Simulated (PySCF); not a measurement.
Run record: geometry optimisation, `O=C1OCC[SiH2]1`.

Computed with PBE0-D3(BJ)/def2-SVP geometry optimisation, gas phase (PySCF 2.14.0). Start geometry: GFN2-xTB. The command runs a driver script over a list of jobs; the input below is this job's line of settings and its coordinates in Å.

Command:
```bash
OMP_NUM_THREADS=1 python probes_run.py task.json out
```

Input:
```
{"job": {"xc": "PBE0", "basis": "def2-SVP", "d3": "d3bj", "grid": 1, "shake": 0.01, "kind": "geom"}, "charge": 0, "multiplicity": 1}
O      1.477940     2.336630     0.181690
C      0.766240     1.376180     0.062840
O     -0.588530     1.474800     0.023110
C     -1.249290     0.273760    -0.209220
C     -0.499020    -0.977580     0.212310
Si     1.320470    -0.459660    -0.027720
H     -1.498010     0.223000    -1.277900
H     -2.209620     0.378150     0.333300
H     -0.696410    -1.181990     1.292410
H     -0.832280    -1.833780    -0.340290
H      2.198880    -0.833710     1.082390
H      1.849320    -0.804080    -1.341940
```

Output:
```
step   0  E = -557.15909032  max force = 0.031831
step   1  E = -557.16150086  max force = 0.011635
step   2  E = -557.16239658  max force = 0.003527
step   3  E = -557.16278626  max force = 0.006470
step   4  E = -557.16308245  max force = 0.004626
step   5  E = -557.16326566  max force = 0.001789
step   6  E = -557.16336315  max force = 0.000924
step   7  E = -557.16337946  max force = 0.000801
step   8  E = -557.16339396  max force = 0.000475
step   9  E = -557.16340125  max force = 0.000692
step  10  E = -557.16340835  max force = 0.000732
step  11  E = -557.16341138  max force = 0.000401
optimisation converged
```

Energies in Eh; «max force» is the largest Cartesian gradient component in Eh/bohr.

Problem. Give the first gradient maximum in eV/Å.

Solution. With 1 Eh/bohr = 51.422 eV/Å, 1.637 eV/Å.

Problem. How much energy does the optimisation release, in eV?

Solution. E(step 0) − E(last step) = 0.004321 Eh, which is 0.118 eV.

Summary of the converged run: final energy -557.16341 Eh after 11 steps; dipole 4.50 D.

Problem. Give the final coordinates.

Solution. 0.072 Å rms from the input after alignment:
```
atom  x, y, z in Å
O1     1.1383    2.5544    0.0628
C2     0.5915    1.4916    0.0226
O3    -0.7135    1.3589    0.3770
C4    -1.3083    0.0816    0.1608
C5    -0.2862   -1.0544    0.2868
Si6    1.2647   -0.2662   -0.4318
H7    -1.7691    0.0756   -0.8428
H8    -2.1207   -0.0039    0.8965
H9    -0.0993   -1.2860    1.3485
H10   -0.6450   -1.9715   -0.2006
H11    2.5448   -0.5819    0.2564
H12    1.4039   -0.4194   -1.9090
```

Problem. Estimate the wall time. Hardware: one thread, Arm Neoverse V1 (aarch64), shared host with 32 logical CPUs at a one-minute load of 29. And the peak memory of the process?

Solution. About 68 s, with 0.51 GiB resident at the peak, the Python interpreter and its libraries included.
Labels such as C1 count atoms from 1, the log's own numbers from 0.
